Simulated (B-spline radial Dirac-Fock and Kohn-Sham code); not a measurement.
**The Rf atom: differential elastic cross section for electrons at 87.7 keV**

The computed values come from an atomic code on a B-spline grid: relativistic (Dirac) partial waves in the static field of the Dirac-Fock atom with Furness-McCarthy exchange, without polarisation or absorption potentials.

```csv
θ (°),dσ/dΩ (Å²/sr),Sherman function
0,266,0.000
0.5,152,0.000
1,62.4,0.000
2,15.9,0.000
4,2.27,0.000
8,0.261,0.000
12,0.0701,-0.001
16,0.0279,-0.003
24,0.00695,0.000
32,0.00248,0.026
45,0.000742,0.109
60,0.000308,0.122
75,0.000184,-0.055
90,0.000134,-0.316
105,0.000109,-0.526
120,9.57e-05,-0.615
135,8.87e-05,-0.574
150,8.52e-05,-0.433
165,8.36e-05,-0.230
180,8.31e-05,0.000
```

The total elastic cross section is 0.328 Å², the first transport cross section 0.00283 Å² and the second, weighted with (3/2) sin²θ, 0.00562 Å². The mean deflection is ⟨1 − cos θ⟩ = 0.00862, and 0.19 % of the collisions scatter beyond 90°.
